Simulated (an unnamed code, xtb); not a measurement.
Two isomers of C3H8O3Si

Structure I: `CO[SiH]1OCCO1`, a singlet. Structure II: `O[SiH]1OCCCO1`, a singlet. Both are isolated molecules in the gas phase, relaxed with PBE0-D3(BJ)/def2-SVP; each stands in its lowest conformer found.

**Question.** Estimate E(II) − E(I) at the level CCSD(T)/def2-SVP + ΔMP2/def2-TZVPP.

**Answer.** Calculated at CCSD(T)/def2-SVP + ΔMP2/def2-TZVPP: E(II) − E(I) = −17.0 kcal/mol, so structure II lies lower.

The same difference at several levels:

```
                             level              geometry  E(II) − E(I) (kcal/mol)  departure from the last row (kcal/mol)  job, with rough time for the two
              PBE0-D3(BJ)/def2-SVP  PBE0-D3(BJ)/def2-SVP                     −16.3                                    +0.7                optimisation, 74 s
                       HF/def2-SVP  PBE0-D3(BJ)/def2-SVP                     −15.2                                    +1.8           part of the CCSD(T) run
                      MP2/def2-SVP  PBE0-D3(BJ)/def2-SVP                     −17.8                                    −0.8           part of the CCSD(T) run
                  CCSD(T)/def2-SVP  PBE0-D3(BJ)/def2-SVP                     −16.3                                    +0.7                      single point
CCSD(T)/def2-SVP + ΔMP2/def2-TZVPP  PBE0-D3(BJ)/def2-SVP                     −17.0                                                     single point, 2.1 min
```

As drawn, II has 1 C–C, 1 O–H in place of 1 C–O, 1 C–H. Structure I has a 5-membered ring, II a 6-membered ring.

None of the levels shown reverses the order. The largest departure from CCSD(T)/def2-SVP + ΔMP2/def2-TZVPP is that of HF/def2-SVP, 1.8 kcal/mol. Levels run at GFN2-xTB geometries aren't shown. The last row adds to CCSD(T) the change of the MP2 difference between the two basis sets, here −0.7 kcal/mol.

With thermal terms from frequencies at re-optimised GFN2-xTB minima (ideal gas, soft modes damped towards free rotors, one conformer each, 298.15 K, 1 atm): on the last row, ΔE + ΔZPE = −16.5, ΔH = −17.1, ΔG = −15.1 kcal/mol.

The correlated steps freeze 11 core orbitals. Run with the unnamed code, xtb 6.7.1; the last row on 4 threads of Arm Neoverse N1 on a shared host.

Wall times with 15 atoms in the input: unnamed code (10 runs), 0.28 to 49 s each. They ran on 4 threads of Arm Neoverse N1. Each time covers all that its run computed. The machines were shared, so the times are rough. The unnamed code was a development build.
